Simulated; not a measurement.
Computed order of ionisation of einsteinium. At each step one electron was removed from each of the four highest sub-shells of the ion before, moves of one valence electron (up to charge 6) and the configuration listed by NIST were tried, and the lowest configuration was kept. Method: scalar-relativistic Kohn-Sham, PBE, spin-polarised, spherical densities, finite nucleus; Fermi nuclear charge, rms radius of each element as measured or else 0.836 A^(1/3) + 0.57 fm; computed with a radial shooting solver on a logarithmic mesh with Libxc functionals. Open shells are filled with parallel spins first.

Es: lowest configuration found [Rn] 5f11 7s2; NIST configuration same; margin to the next tried (eV) 2.716; IE (eV) 6.374; NIST IE (eV) 6.368; kind exp.
Es+: lowest configuration found [Rn] 5f11 7s1; NIST configuration same; margin to the next tried (eV) 0.960; IE (eV) 12.715; NIST IE (eV) 12.2; kind semi-emp.
Es2+: lowest configuration found [Rn] 5f11; NIST configuration same; margin to the next tried (eV) 4.131; IE (eV) 25.226; NIST IE (eV) 22.7; kind semi-emp.
Es3+: lowest configuration found [Rn] 5f10; NIST configuration same; margin to the next tried (eV) 9.865; IE (eV) 40.435; NIST IE (eV) 38.8; kind semi-emp.
Es4+: lowest configuration found [Rn] 5f9; NIST configuration same; margin to the next tried (eV) 14.085; IE (eV) 56.980; NIST IE (eV) 54; kind theory
Es5+: lowest configuration found [Rn] 5f8; NIST configuration same; margin to the next tried (eV) 15.026; IE (eV) 74.651; NIST IE (eV) 71; kind theory
Es6+: lowest configuration found [Rn] 5f7; NIST configuration same; margin to the next tried (eV) 12.493; IE (eV) 98.582; NIST IE (eV) 97; kind theory
Es7+: lowest configuration found [Rn] 5f6; NIST configuration same; margin to the next tried (eV) 4.418; IE (eV) 118.66; NIST IE (eV) 113; kind theory
Es8+: lowest configuration found [Rn] 5f5; NIST configuration same; margin to the next tried (eV) 1.463; IE (eV) 137.88; NIST IE (eV) 137; kind theory
Es9+: lowest configuration found [Hg] 5f5 6p5; NIST configuration [Rn] 5f4 lies 1.697 eV higher; margin to the next tried (eV) 1.697; IE (eV) 153.22; NIST IE (eV) 157; kind theory
Es10+: lowest configuration found [Hg] 5f5 6p4; NIST configuration differs (not computed); margin to the next tried (eV) 4.711; IE (eV) 168.67; NIST IE (eV) 180; kind theory
Es11+: lowest configuration found [Hg] 5f5 6p3; NIST configuration differs (not computed); margin to the next tried (eV) 8.044; IE (eV) 191.25; NIST IE (eV) 206; kind theory
Es12+: lowest configuration found [Hg] 5f5 6p2; NIST configuration same; margin to the next tried (eV) 4.669; IE (eV) 207.96; NIST IE (eV) 231; kind theory
Es13+: lowest configuration found [Hg] 5f5 6p1; NIST configuration [Hg] 5f4 6p2 lies 7.201 eV higher; margin to the next tried (eV) 7.201; IE (eV) 224.81; NIST IE (eV) 252; kind theory

Reference values: NIST Atomic Spectra Database (exp. = measured, semi-emp. = semi-empirical, theory = theoretical value adopted there). Open shells are spherical and high-spin; term and fine-structure splittings are not resolved. Spin-orbit splitting is averaged out at the scalar-relativistic level. Tried without a valid solution: [Rn] 5f12 7s1.

Beside tabulated values, note that scalar-relativistic runs lack spin-orbit coupling.

Cost: 15 timed runs behind this took 0.39 to 5.9 s of wall time each (median 0.43 s), on one thread (processor not recorded).
